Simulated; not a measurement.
Consider the substitution at a C–As bond: `[SiH3]C[AsH][SiH3]` + H₂S → `[SiH3]CS` + `[SiH3][AsH2]`.

Gas-phase electronic energies from the program, PBE0-D4/def2-TZVP geometries. CCSD(T)/CBS is the MP2 limit (def2-TZVPP, def2-QZVPP) plus CCSD(T) − MP2 in def2-TZVPP, frozen cores. This one scheme is used for every species. Functionals use def2-TZVPP. For As outer-core shells are correlated without core-valence functions, which leaves a few kJ/mol of doubt a bond. Scalar relativity is left out up to krypton. Each species was taken in one conformer, which may not be the lowest.

Q: Is it downhill or uphill in electronic energy at CCSD(T)/CBS, and by how much? (Best estimate.)

A: the program gave: Uphill: ΔE = +28.2 kJ/mol.

Q: What do these levels give: r2SCAN-D4, B2PLYP, PBE, HF/def2-TZVPP, HF/def2-QZVPP, MP2/def2-QZVPP? (Best estimate.)

A: The calculation gave: r2SCAN-D4 23.8, B2PLYP 24.2, PBE 19.1, HF/def2-TZVPP 19.7, HF/def2-QZVPP 19.3, MP2/def2-QZVPP 32.4 kJ/mol.

Largest T1 diagnostic among the species: 0.011.

The D4 term adds +6.4 kJ/mol with B3LYP and +3.9 kJ/mol with PBE0; it sums over pairs of atoms, weighted by their polarisabilities, and B3LYP, whose exchange is more repulsive, gets the larger term. In def2-TZVPP, CCSD(T) changes the Hartree–Fock value by +11.2 kJ/mol (the triples alone add +1.1 kJ/mol) and MP2 changes it by +14.4 kJ/mol.

B3LYP here is the variant with VWN-RPA as its local correlation; programs differ in this.

Wall-clock times of runs on species here (3 to 13 atoms): PBE0-D4/def2-TZVPP single point (4 runs), 0.25 to 6 s each on 2 to 4 threads; CCSD(T)/def2-QZVPP single point, 8 s on 2 threads; MP2/def2-QZVPP single point (3 runs), 6.5 to 43 s each on 2 to 4 threads; PBE0-D4/def2-TZVP vibrational analysis (3 runs), 2.9 to 99 s each on 2 to 4 threads. The processor was Arm Neoverse V1 (where recorded). Some hosts were shared with other jobs. The program was a development build.
